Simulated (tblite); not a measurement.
Species: C7H14AlCl.
Numbering: `[CH3:1][CH2:2][CH2:3]/[CH:4]=[C:5](\[CH3:6])[CH2:7][AlH:8][Cl:9]` (hydrogens: H10, H11, H12 on C1; H13, H14 on C2; H15, H16 on C3; H17 on C4; H18, H19, H20 on C6; H21, H22 on C7; H23 on Al8)

Computed with GFN2-xTB (tblite), gas phase: L-BFGS steps from a force-field or distance-geometry start until the largest atomic force falls under 0.01 eV/Å.

Step 93: E = -756.3214 eV
```
atom  x, y, z in Å  |  force x, y, z in eV/Å
C1     -2.7332    1.1920    0.6540    0.033  -0.015   0.014
C2     -2.2234   -0.2380    0.5399    0.016   0.016   0.001
C3     -1.5487   -0.5138   -0.8096    0.021  -0.013  -0.001
C4     -0.2511    0.2219   -0.9610    0.023  -0.031   0.012
C5      0.9613   -0.2255   -0.6416   -0.011  -0.010   0.041
C6      1.2660   -1.5525   -0.0112   -0.030   0.024  -0.028
C7      2.1972    0.6014   -0.8504   -0.029   0.021   0.004
Al8     3.1416    0.6421    0.9169    0.010   0.006   0.046
Cl9     4.9906   -0.1280    1.2465   -0.046   0.026  -0.001
H10    -3.1763    1.3474    1.6329   -0.075   0.042   0.045
H11    -3.4843    1.3981   -0.1053    0.001  -0.002  -0.007
H12    -1.9167    1.8979    0.5377    0.039   0.032  -0.020
H13    -1.5053   -0.4234    1.3406    0.003  -0.055   0.015
H14    -3.0620   -0.9276    0.6627    0.011  -0.013   0.023
H15    -2.2291   -0.2065   -1.6060   -0.004  -0.003  -0.035
H16    -1.3822   -1.5869   -0.9106   -0.023  -0.041   0.008
H17    -0.3383    1.2215   -1.3681    0.025  -0.030  -0.017
H18     1.6190   -1.3784    1.0201   -0.012   0.016  -0.041
H19     2.0823   -2.0390   -0.5495   -0.046  -0.027   0.021
H20     0.4129   -2.2230    0.0367    0.004   0.030  -0.022
H21     1.9168    1.5611   -1.2906    0.011   0.086  -0.023
H22     2.8301    0.0954   -1.5974    0.054  -0.017   0.009
H23     2.4281    1.2907    2.1235    0.026  -0.041  -0.045
```

Step 94: E = -756.3225 eV
```
atom  x, y, z in Å  |  force x, y, z in eV/Å
C1     -2.7289    1.1920    0.6543    0.017   0.022   0.017
C2     -2.2243   -0.2388    0.5383    0.015  -0.007   0.015
C3     -1.5494   -0.5155   -0.8108   -0.001  -0.020  -0.008
C4     -0.2520    0.2202   -0.9614    0.006  -0.013  -0.009
C5      0.9610   -0.2243   -0.6411   -0.010   0.014   0.026
C6      1.2649   -1.5484   -0.0091   -0.018  -0.004  -0.007
C7      2.1963    0.6026   -0.8509   -0.005   0.034   0.005
Al8     3.1408    0.6393    0.9179    0.020  -0.001   0.022
Cl9     4.9956   -0.1193    1.2456   -0.059   0.030  -0.005
H10    -3.1657    1.3517    1.6362   -0.064   0.032   0.025
H11    -3.4845    1.3985   -0.1006    0.004  -0.001  -0.001
H12    -1.9118    1.8965    0.5305    0.035   0.023  -0.014
H13    -1.5067   -0.4297    1.3379    0.008  -0.047   0.026
H14    -3.0657   -0.9251    0.6616    0.015  -0.015   0.013
H15    -2.2290   -0.2083   -1.6082   -0.002   0.002  -0.030
H16    -1.3860   -1.5890   -0.9116   -0.009  -0.044   0.010
H17    -0.3415    1.2183   -1.3716    0.032  -0.024  -0.016
H18     1.6207   -1.3745    1.0205   -0.011   0.027  -0.013
H19     2.0792   -2.0366   -0.5462   -0.014  -0.047  -0.008
H20     0.4124   -2.2178    0.0414   -0.026   0.009  -0.020
H21     1.9160    1.5627   -1.2912    0.014   0.076  -0.019
H22     2.8320    0.0979   -1.5974    0.031  -0.014   0.020
H23     2.4216    1.2746    2.1261    0.019  -0.033  -0.029
```

Step 95: E = -756.3238 eV
```
atom  x, y, z in Å  |  force x, y, z in eV/Å
C1     -2.7197    1.1916    0.6546    0.009   0.041   0.018
C2     -2.2213   -0.2408    0.5367    0.017  -0.022   0.018
C3     -1.5495   -0.5175   -0.8141   -0.034  -0.033  -0.016
C4     -0.2519    0.2178   -0.9624   -0.008  -0.001  -0.032
C5      0.9610   -0.2233   -0.6383   -0.018   0.042  -0.009
C6      1.2603   -1.5447   -0.0035    0.010  -0.034  -0.002
C7      2.1946    0.6054   -0.8513    0.016   0.042   0.018
Al8     3.1392    0.6386    0.9191   -0.013   0.003   0.000
Cl9     5.0016   -0.1019    1.2370   -0.038   0.024   0.002
H10    -3.1520    1.3563    1.6382   -0.045   0.024   0.015
H11    -3.4792    1.3973   -0.0962   -0.010   0.005  -0.012
H12    -1.9027    1.8948    0.5212    0.033   0.009   0.003
H13    -1.5026   -0.4380    1.3336    0.015  -0.033   0.035
H14    -3.0654   -0.9232    0.6630    0.011  -0.019   0.001
H15    -2.2288   -0.2066   -1.6116    0.011  -0.004  -0.005
H16    -1.3909   -1.5921   -0.9183    0.001  -0.020   0.016
H17    -0.3428    1.2138   -1.3766    0.038  -0.012  -0.020
H18     1.6196   -1.3713    1.0235    0.001   0.042   0.028
H19     2.0705   -2.0399   -0.5392    0.004  -0.055  -0.030
H20     0.4050   -2.2085    0.0513   -0.051  -0.013  -0.021
H21     1.9108    1.5662   -1.2895    0.023   0.051  -0.014
H22     2.8326    0.1037   -1.5990    0.005  -0.008   0.035
H23     2.4068    1.2492    2.1320    0.024  -0.030  -0.026
```

**Question.** Estimate the geometry and energy of step 96. (The exact step hangs on the optimiser's Hessian estimate; all steps are aligned on step 95, rigid shifts and turns removed.)

**Answer.** E = -756.3249 eV, largest force 0.069 eV/Å
```
atom  x, y, z in Å  |  force x, y, z in eV/Å
C1     -2.7120    1.1920    0.6545   -0.015   0.047   0.018
C2     -2.2183   -0.2423    0.5363    0.012  -0.028   0.023
C3     -1.5513   -0.5198   -0.8172   -0.038  -0.022  -0.014
C4     -0.2531    0.2151   -0.9647   -0.012   0.000  -0.044
C5      0.9595   -0.2224   -0.6358   -0.009   0.042  -0.034
C6      1.2565   -1.5431    0.0001    0.020  -0.037   0.015
C7      2.1921    0.6078   -0.8492    0.029   0.044   0.008
Al8     3.1380    0.6363    0.9203    0.003  -0.009  -0.029
Cl9     5.0094   -0.0843    1.2333   -0.046   0.026   0.002
H10    -3.1429    1.3617    1.6392   -0.011   0.014  -0.016
H11    -3.4746    1.3971   -0.0943    0.004   0.005  -0.004
H12    -1.8930    1.8926    0.5139    0.011  -0.005   0.020
H13    -1.4973   -0.4426    1.3306    0.010  -0.024   0.028
H14    -3.0635   -0.9232    0.6659    0.013  -0.009  -0.004
H15    -2.2307   -0.2049   -1.6136    0.014  -0.012   0.010
H16    -1.3960   -1.5949   -0.9239    0.006  -0.009   0.018
H17    -0.3428    1.2091   -1.3831    0.029   0.002  -0.022
H18     1.6190   -1.3687    1.0257    0.001   0.038   0.034
H19     2.0635   -2.0429   -0.5356    0.010  -0.055  -0.040
H20     0.3985   -2.2030    0.0577   -0.053  -0.018  -0.018
H21     1.9069    1.5710   -1.2836    0.032   0.019  -0.010
H22     2.8314    0.1086   -1.5991   -0.020   0.006   0.048
H23     2.3960    1.2276    2.1327    0.011  -0.015   0.010
```

The energy changes by -0.0011 eV. The first-order estimate −F·Δx gives -0.0015 eV and the mean of the old and new forces, exact on a quadratic surface, -0.0011 eV. The step makes an angle of 80° with the force vector and moves no atom by more than 0.024 Å.

The cost below is that of the whole relaxation. Hardware: Arm Neoverse N1, one thread, no GPU, shared host with 64 logical CPUs at a one-minute load of 56. Cost: 4.1 s.
